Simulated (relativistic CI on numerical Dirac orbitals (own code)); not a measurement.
# Energy levels of U+

Computed by Dirac-Coulomb-Breit CI, orbitals from a KLI potential per configuration, a model potential for QED, valence Slater integrals scaled by 0.85, P86 correlation estimate, and configurations built on the next ion tied to the tabulated ionisation energy (semi-empirical) (own radial code, finite nucleus).

Configurations in the expansion (outside the closed core [Rn]): 5f3 7s2, 5f4 6d, 5f4 7s, 5f4 7p, 5f4 7d, 5f4 8s, 5f4 6f, 5f4 7f, 5f3 7s 6d, 5f2 7s 6d2, 5f2 7s2 6d, 5f3 7s 7p, 5f 7s2 6d2, 5f5, 5f3 7p2, 5f2 7s2 7p, 5f3 7s 7f, 5f2 7s2 7d, 5f 7s2 7p2, 5f 7s2 7p 8s, 5f2 7s2 9s, 5f3 8s2, 5f 7s2 8s2. Levels of other configurations are missing.

| No. | Configuration | Term | J | E (eV) | % | Next component (%) | Landé g | jj configuration (%) |
| --- | --- | --- | --- | --- | --- | --- | --- | --- |
| 1 | 5f3 7s 6d | 6L° | 11/2 | 0.0000 | 83 | 15 4K° | 0.643 | 5f5/2^3 7s 6d3/2 (73) |
| 2 | 5f3 7s 6d | 6K° | 9/2 | 0.1397 | 82 | 15 4I° | 0.578 | 5f5/2^3 7s 6d3/2 (62) |
| 3 | 5f3 7s 6d | 6L° | 13/2 | 0.2365 | 74 | 12 4K° | 0.865 | 5f5/2^3 7s 6d3/2 (47) |
| 4 | 5f3 7s 6d | 6K° | 11/2 | 0.3503 | 74 | 12 4I° | 0.854 | 5f5/2^3 7s 6d3/2 (41) |
| 5 | 5f3 7s2‡ | 4I° | 9/2 | 0.4717 | 80 | 13 2H° | 0.755 | 5f5/2^3 (76) |
| 6 | 5f3 7s 6d | 6L° | 15/2 | 0.5837 | 82 | 9 4L° | 1.008 | 5f5/2^2 5f7/2 7s 6d3/2 (46) |
| 7 | 5f4 7s | 6I | 7/2 | 0.5980 | 62 | 21 5f2 7s 6d2 6I | 0.485 | 5f5/2^4 7s (41) |
| 8 | 5f3 7s 6d | 6K° | 13/2 | 0.6570 | 83 | 9 4K° | 1.017 | 5f5/2^2 5f7/2 7s 6d3/2 (43) |
| 9 | 5f4 7s | 6I | 9/2 | 0.7727 | 55 | 18 5f2 7s 6d2 6I | 0.842 | 5f5/2^3 5f7/2 7s (34) |
| 10 | 5f3 7s 6d | 6H° | 5/2 | 0.7965 | 72 | 23 4G° | 0.381 | 5f5/2^3 7s 6d3/2 (56) |
| 11 | 5f3 7s 6d | 4L° | 13/2 | 0.8469 | 57 | 19 6L° | 0.853 | 5f5/2^2 5f7/2 7s 6d3/2 (50) |
| 12 | 5f3 7s 6d | 4K° | 11/2 | 0.8911 | 40 | 28 2I° | 0.859 | 5f5/2^2 5f7/2 7s 6d3/2 (48) |
| 13 | 5f3 7s 6d | 6H° | 7/2 | 0.9314 | 63 | 16 4G° | 0.843 | 5f5/2^3 7s 6d3/2 (36) |
| 14 | 5f3 7s 6d | 6L° | 17/2 | 0.9702 | 90 | 6 4L° | 1.108 | 5f5/2^2 5f7/2 7s 6d5/2 (51) |
| 15 | 5f3 7s 6d | 6K° | 15/2 | 0.9822 | 85 | 7 4K° | 1.120 | 5f5/2^2 5f7/2 7s 6d5/2 (40) |
| 16 | 5f3 7s2‡ | 4I° | 11/2 | 0.9872 | 89 | 4 2H° | 0.970 | 5f5/2^2 5f7/2 (87) |
| 17 | 5f3 7s 6d | 4I° | 9/2 | 0.9965 | 34 | 19 6I° | 0.860 | 5f5/2^3 7s 6d5/2 (54) |
| 18 | 5f3 7s 6d | 6I° | 7/2 | 1.0173 | 82 | 11 4H° | 0.487 | 5f5/2^3 7s 6d3/2 (46) |
| 19 | 5f4 7s | 6I | 11/2 | 1.0440 | 63 | 20 5f2 7s 6d2 6I | 1.035 | 5f5/2^3 5f7/2 7s (50) |
| 20 | 5f3 7s 6d | 4I° | 11/2 | 1.0505 | 32 | 21 4K° | 0.961 | 5f5/2^3 7s 6d5/2 (35) |
| 21 | 5f2 7s 6d2‡ | 6L | 11/2 | 1.1456 | 79 | 17 4K | 0.650 | 5f5/2^2 7s 6d3/2^2 (75) |
| 22 | 5f3 7s 6d | 6H° | 9/2 | 1.1652 | 34 | 18 6I° | 0.967 | 5f5/2^2 5f7/2 7s 6d3/2 (36) |
| 23 | 5f3 7s 6d | 4P° | 1/2 | 1.1849 | 45 | 39 6D° | 2.724 | 5f5/2^3 7s 6d3/2 (68) |
| 24 | 5f3 7s 6d | 6G° | 3/2 | 1.1885 | 84 | 13 4F° | 0.065 | 5f5/2^3 7s 6d5/2 (68) |
| 25 | 5f3 7s 6d | 4I° | 13/2 | 1.2064 | 21 | 20 4L° | 1.032 | 5f5/2^2 5f7/2 7s 6d3/2 (50) |
| 26 | 5f3 7s 6d | 6G° | 5/2 | 1.2216 | 62 | 13 4F° | 0.824 | 5f5/2^3 7s 6d5/2 (54) |
| 27 | 5f3 7s 6d | 6G° | 7/2 | 1.2268 | 28 | 22 4H° | 1.003 | 5f5/2^3 7s 6d3/2 (38) |
| 28 | 5f4 7s | 4I | 9/2 | 1.2464 | 52 | 13 6I | 0.792 | 5f5/2^3 5f7/2 7s (42) |
| 29 | 5f3 7s 6d | 6K° | 17/2 | 1.3163 | 84 | 9 4L° | 1.191 | 5f5/2 5f7/2^2 7s 6d5/2 (34) |
| 30 | 5f4 7s | 6I | 13/2 | 1.3206 | 66 | 20 5f2 7s 6d2 6I | 1.148 | 5f5/2^2 5f7/2^2 7s (47) |
| 31 | 5f3 7s 6d | 6I° | 9/2 | 1.3261 | 47 | 29 4I° | 0.812 | 5f5/2^2 5f7/2 7s 6d3/2 (43) |
| 32 | 5f3 7s 6d | 4K° | 11/2 | 1.3276 | 55 | 19 2I° | 0.863 | 5f5/2^3 7s 6d5/2 (33) |
| 33 | 5f3 7s 6d | 4L° | 15/2 | 1.3306 | 63 | 13 6L° | 0.995 | 5f5/2^2 5f7/2 7s 6d5/2 (28) |
| 34 | 5f3 7s 6d | 6L° | 19/2 | 1.3648 | 94 | 3 4M° | 1.179 | 5f5/2 5f7/2^2 7s 6d5/2 (58) |
| 35 | 5f3 7s 6d | 4K° | 13/2 | 1.3860 | 49 | 10 2I° | 1.003 | 5f5/2^2 5f7/2 7s 6d3/2 (37) |
| 36 | 5f3 7s 6d | 6H° | 9/2 | 1.4083 | 25 | 24 2H° | 1.059 | 5f5/2^2 5f7/2 7s 6d3/2 (47) |
| 37 | 5f2 7s 6d2‡ | 6L | 13/2 | 1.4162 | 76 | 14 4K | 0.872 | 5f5/2^2 7s 6d3/2^2 (42) |
| 38 | 5f4 7s | 6F | 3/2 | 1.4384 | 34 | 14 5f2 7s 6d2 6F | 0.820 | 5f5/2^4 7s (39) |
| 39 | 5f3 7s 6d | 4H° | 7/2 | 1.4466 | 55 | 16 6H° | 0.816 | 5f5/2^2 5f7/2 7s 6d5/2 (29) |
| 40 | 5f2 7s 6d2‡ | 6I | 7/2 | 1.4489 | 75 | 18 4H | 0.501 | 5f5/2^2 7s 6d3/2^2 (57) |
| 41 | 5f3 7s2‡ | 4F° | 3/2 | 1.4496 | 59 | 20 2D° | 0.592 | 5f5/2^3 (65) |
| 42 | 5f3 7s2‡ | 4I° | 13/2 | 1.4522 | 86 | 4 2K° | 1.098 | 5f5/2 5f7/2^2 (60) |
| 43 | 5f3 7s 6d | 6I° | 11/2 | 1.4759 | 56 | 22 6H° | 1.081 | 5f5/2^2 5f7/2 7s 6d3/2 (56) |
| 44 | 5f3 7s 6d | 6D° | 3/2 | 1.4781 | 73 | 18 4P° | 1.763 | 5f5/2^2 5f7/2 7s 6d3/2 (54) |
| 45 | 5f4 7s | 6F | 5/2 | 1.4825 | 30 | 12 5f2 7s 6d2 6F | 1.258 | 5f5/2^4 7s (43) |
| 46 | 5f4 7s | 6F | 1/2 | 1.4944 | 58 | 24 5f2 7s 6d2 6F | -0.541 | 5f5/2^3 5f7/2 7s (60) |
| 47 | 5f3 7s 6d | 6H° | 11/2 | 1.5431 | 45 | 17 6I° | 1.068 | 5f5/2^2 5f7/2 7s 6d5/2 (63) |
| 48 | 5f3 7s 6d | 6D° | 5/2 | 1.5514 | 58 | 16 4D° | 1.425 | 5f5/2^2 5f7/2 7s 6d3/2 (46) |
| 49 | 5f3 7s 6d | 6G° | 7/2 | 1.5684 | 35 | 21 4H° | 1.093 | 5f5/2^2 5f7/2 7s 6d3/2 (43) |
| 50 | 5f4 7s | 6I | 15/2 | 1.5899 | 64 | 19 5f2 7s 6d2 6I | 1.216 | 5f5/2^2 5f7/2^2 7s (37) |
| 51 | 5f3 7s 6d | 6G° | 3/2 | 1.5924 | 73 | 20 4F° | 0.153 | 5f5/2^3 7s 6d3/2 (51) |
| 52 | 5f3 7s 6d | 4G° | 5/2 | 1.6173 | 25 | 21 5f3 7s2 4G° | 0.763 | 5f5/2^3 (23) |
| 53 | 5f4 7s | 4G | 7/2 | 1.6356 | 18 | 14 6F | 1.019 | 5f5/2^3 5f7/2 7s (41) |
| 54 | 5f4 7s | 6G | 3/2 | 1.6376 | 34 | 19 5f2 7s 6d2 6G | 0.379 | 5f5/2^3 5f7/2 7s (45) |
| 55 | 5f3 7s 6d | 4H° | 7/2 | 1.6390 | 34 | 33 6D° | 1.121 | 5f5/2^2 5f7/2 7s 6d3/2 (56) |
| 56 | 5f4 7s | 4I | 11/2 | 1.6411 | 60 | 12 5f2 7s 6d2 4I | 0.960 | 5f5/2^3 5f7/2 7s (39) |
| 57 | 5f3 7s 6d | 4L° | 13/2 | 1.6443 | 38 | 15 2K° | 0.980 | 5f5/2^2 5f7/2 7s 6d5/2 (46) |
| 58 | 5f2 7s 6d2‡ | 6I | 9/2 | 1.6459 | 47 | 12 4H | 0.948 | 5f5/2^2 7s 6d3/2 6d5/2 (28) |
| 59 | 5f3 7s 6d | 6K° | 19/2 | 1.6490 | 81 | 17 4L° | 1.242 | 5f5/2 5f7/2^2 7s 6d5/2 (37) |
| 60 | 5f3 7s2‡ | 2H° | 9/2 | 1.6615 | 33 | 26 2G° | 1.000 | 5f5/2^2 5f7/2 (63) |
| 61 | 5f2 7s 6d2‡ | 6I | 9/2 | 1.6739 | 25 | 10 5f4 7s 4G | 1.046 | 5f5/2^3 5f7/2 7s (30) |
| 62 | 5f3 7s 6d | 4I° | 15/2 | 1.6771 | 28 | 25 4K° | 1.134 | 5f5/2^2 5f7/2 7s 6d5/2 (54) |
| 63 | 5f3 7s 6d | 6G° | 9/2 | 1.6798 | 31 | 15 4I° | 1.059 | 5f5/2^2 5f7/2 7s 6d3/2 (41) |
| 64 | 5f4 7s | 6G | 5/2 | 1.6974 | 33 | 18 5f2 7s 6d2 6G | 0.888 | 5f5/2^3 5f7/2 7s (51) |
| 65 | 5f3 7s 6d | 6I° | 13/2 | 1.7303 | 50 | 14 4K° | 1.073 | 5f5/2^2 5f7/2 7s 6d5/2 (28) |
| 66 | 5f3 7s 6d | 6G° | 5/2 | 1.7349 | 68 | 14 4F° | 0.890 | 5f5/2^2 5f7/2 7s 6d3/2 (37) |
| 67 | 5f3 7s 6d | 4I° | 9/2 | 1.7390 | 30 | 28 6G° | 0.976 | 5f5/2^2 5f7/2 7s 6d3/2 (49) |
| 68 | 5f3 7s 6d | 6L° | 21/2 | 1.7572 | 93 | 6 4M° | 1.232 | 5f5/2 5f7/2^2 7s 6d5/2 (49) |
| 69 | 5f2 7s 6d2‡ | 6K | 9/2 | 1.7652 | 75 | 17 4I | 0.600 | 5f5/2^2 7s 6d3/2^2 (51) |
| 70 | 5f3 7s 6d | 4K° | 15/2 | 1.7743 | 47 | 26 2L° | 1.057 | 5f5/2^2 5f7/2 7s 6d3/2 (31) |

Energies count from the lowest computed level; ° marks odd parity. Filled j subshells are mostly left out of the jj labels. ‡ marks configurations that were not tied to measured data.

The mean weight of the leading LS term, summed over parents, in these 70 levels is 57 %, and that of the leading jj configuration (from the same eigenvectors) 47 %.

Configurations that consist of the next ion and one excited electron were tied to the tabulated ionisation energy; Rydberg ones are usually within 1,000 to 3,000 cm⁻¹ and the lowest ones within about 6,000 (9,000 in d shells), while levels on excited terms of the next ion carry the error of that term, and the other configurations can be misplaced by 10,000 cm⁻¹ or more. Rates follow the energies as ν³ (E1, M1) or ν⁵ (E2), so rates, branching and lifetimes can be off by large factors. The fine structure of a lone outer electron comes out too small, for d and f at times inverted, and misplaced configurations move strength between like terms. The computed lowest level isn't the tabulated ground level, which NIST ASD gives as 5f3 7s2 4I°9/2.

LS names give the leading component of a level, which can be under half, so a name can repeat, a term be missing and a line seem to break the LS rules.

Time and hardware: the run behind this took 28 s of wall time on one thread (processor not recorded).
